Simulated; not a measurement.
The numbers below are computed, except where a source is named.
Exchange energies: the exact (Fock) value of the Kohn-Sham orbitals and density-functional approximations, as 100 (|E| - |E exact|)/|E exact|, negative where the magnitude is too small. Species: Zr4+ [Kr]; Lr3+ [Rn] 5f14; He [He]; Ba49+ [He] 2s2 2p3. Code: a radial shooting solver on a logarithmic mesh with Libxc functionals. Model: non-relativistic Kohn-Sham, LDA (Slater exchange, Perdew-Wang correlation), spin-polarised, spherical densities, point nucleus. Every spin shell is full or empty, so the densities are truly spherical. Functionals are evaluated on that one density, not self-consistently.

[
 {"functional": "exact (hartree)", "Zr4+": "-109.368", "Lr3+": "-519.233", "He": "-0.997931", "Ba49+": "-69.5347"},
 {"functional": "LDA", "Zr4+": "-5.37", "Lr3+": "-3.36", "He": "-13.65", "Ba49+": "-9.48"},
 {"functional": "B88", "Zr4+": "+0.03", "Lr3+": "+0.08", "He": "+0.29", "Ba49+": "-0.31"},
 {"functional": "PBE", "Zr4+": "-0.45", "Lr3+": "-0.30", "He": "-0.84", "Ba49+": "-1.02"},
 {"functional": "PBEsol", "Zr4+": "-2.48", "Lr3+": "-1.59", "He": "-5.37", "Ba49+": "-4.22"},
 {"functional": "OPTX", "Zr4+": "+0.96", "Lr3+": "+2.22", "He": "+0.31", "Ba49+": "+0.01"},
 {"functional": "B86b", "Zr4+": "+0.01", "Lr3+": "0.00", "He": "+0.13", "Ba49+": "-0.33"},
 {"functional": "EV93", "Zr4+": "-0.14", "Lr3+": "-0.54", "He": "+5.31", "Ba49+": "+1.79"},
 {"functional": "TPSS", "Zr4+": "-0.19", "Lr3+": "-0.46", "He": "+0.64", "Ba49+": "+0.02"},
 {"functional": "MS2", "Zr4+": "-0.49", "Lr3+": "-0.66", "He": "+0.88", "Ba49+": "-0.10"},
 {"functional": "TASK", "Zr4+": "-2.35", "Lr3+": "-1.61", "He": "+0.66", "Ba49+": "-2.52"}
]

Timing: 4 timed runs behind this took 0.13 to 0.55 s of wall time each, on one thread (processor not recorded).
